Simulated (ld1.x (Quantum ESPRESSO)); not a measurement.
copper TM: all-electron and pseudo phase curves

```json
{
  "Element": "copper (Cu)",
  "Generator": "ld1.x (Quantum ESPRESSO) 7.5",
  "Type": "norm-conserving Troullier–Martins (Kleinman–Bylander form)",
  "Functional": "PBEsol",
  "Relativity": "fully relativistic",
  "Frozen core": "[Ne] 3s2",
  "Valence charge": "17",
  "Reference configuration": "3p6 3d10 4s0.5 4p0.5",
  "Partial waves": "4s (bound): rc 1.80 bohr; 3p (bound): rc 0.85 bohr; 3d (bound): rc 1.20 bohr; 4f channel at 0.05 Ry: rc 1.85 bohr",
  "Local potential": "all-electron potential smoothed inside 1.25 bohr (lloc = -2)",
  "Core correction": "none"
}
```

Open shells are filled in proportion to 2j + 1 (rel_dist='average').

Occupied shells without a wave of their own: 4p. They enter only through the test configuration that unscreens the potential.

The phase is arctan(r·u′/u) with u = r·R(r), unwrapped; energies in Ry, scanned from -7 to 5 Ry. A pole is an energy at which the radial function vanishes at the test radius. The pseudo phase is shifted by a multiple of π to meet the all-electron one at the reference energy, and phase errors are pseudo minus all-electron; the curves can meet again beyond the range given. Levels narrower than the energy grid can be missing from the lists of poles.

Q: For each channel, where are the poles, and over which energies does the pseudopotential scatter like the atom?

A:

```csv
channel,radius (bohr),reference energy (Ry),"poles, all-electron","poles, pseudo",unbroken range about the reference energy with phases within 0.05 rad,phase error 1 Ry above the reference energy (rad)
s,1.99,-0.40,3.99,"1.26, 4.83",below 0.4,-0.078
p1/2,1.99,-5.50,-5.45,-5.45,below 0.4,+0.000
p3/2,1.99,-5.31,-5.25,-5.25,below 0.5,+0.000
d3/2,1.99,-0.47,-0.15,-0.15,below 2.3,+0.004
d5/2,1.99,-0.45,-0.12,-0.12,below 2.3,+0.004
f5/2,1.99,0.05,none,none,the whole range,+0.000
f7/2,1.99,0.05,none,none,the whole range,+0.000
```

Phases in the p1/2 channel:

```
E (Ry)  all-electron  pseudo
 -7.00         1.361   1.361
 -6.48         1.343   1.344
 -5.96         1.302   1.302
 -5.44        -1.584  -1.584
 -4.92        -1.766  -1.766
 -4.40        -1.797  -1.796
 -3.88        -1.819  -1.819
 -3.36        -1.843  -1.842
 -2.84        -1.869  -1.868
 -2.32        -1.902  -1.901
 -1.80        -1.945  -1.942
 -1.28        -2.004  -1.999
 -0.76        -2.091  -2.082
 -0.24        -2.233  -2.214
  0.28        -2.488  -2.448
  0.80        -2.973  -2.885
  1.32        -3.630  -3.522
  1.84        -4.087  -4.014
  2.36        -4.327  -4.281
  2.88        -4.463  -4.430
  3.40        -4.548  -4.522
  3.92        -4.608  -4.585
  4.44        -4.652  -4.632
  4.96        -4.689  -4.669
```

Time and hardware: the run behind this took 3.2 s of wall time on one thread (processor not recorded).
